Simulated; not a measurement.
```yaml
crystal:
  periodic: [false, false, false]
  atoms:
    - {symbol: C, position_ang: [2.629220, 0.688787, 0.262711]}
    - {symbol: N, position_ang: [1.184732, 0.168810, 0.154837]}
    - {symbol: C, position_ang: [1.133402, -1.268971, 0.280611]}
    - {symbol: Sc, position_ang: [-0.313108, 1.332273, -0.212215]}
    - {symbol: F, position_ang: [0.044315, 3.139596, -0.291231]}
    - {symbol: O, position_ang: [-2.001186, 0.486112, -0.362418]}
    - {symbol: Si, position_ang: [-3.446748, -0.274880, -0.483761]}
    - {symbol: H, position_ang: [3.036442, 0.412953, 1.292598]}
    - {symbol: H, position_ang: [3.295237, 0.131858, -0.460965]}
    - {symbol: H, position_ang: [2.655731, 1.710249, 0.207504]}
    - {symbol: H, position_ang: [1.754924, -1.845142, -0.473758]}
    - {symbol: H, position_ang: [0.171509, -1.614069, 0.188906]}
    - {symbol: H, position_ang: [1.516686, -1.649107, 1.292084]}
    - {symbol: H, position_ang: [-3.309319, -1.759988, -0.301243]}
    - {symbol: H, position_ang: [-4.043012, 0.053519, -1.787670]}
    - {symbol: D, position_ang: [-4.378742, 0.263852, 0.659173]}
basis:
  gaussian: {orbitals: "6-31G*"}
hamiltonian: {xc: {name: B2GP-PLYP}}
scf: {lower_state_search: off}
output: {forces: true}
```

```sh
$ dft run in.yaml --threads 2 --pin off --events-out ev --progress --plain --max-ram 22528MiB --backend cpu
```

(1) How does the program answer? (Best estimate.)

Results:

(1) The calculation gave: The input was rejected before any iteration.
```
Error: YAML parse error: error: line 19 column 16: `D` is not an element symbol (H … Og, case-exact)
17 |     - {symbol: H, position_ang: [-3.309319, -1.759988, -0.301243]}
18 |     - {symbol: H, position_ang: [-4.043012, 0.053519, -1.787670]}
19 |     - {symbol: D, position_ang: [-4.378742, 0.263852, 0.659173]}
20 | basis:
21 |   gaussian: {orbitals: "6-31G*"}
```
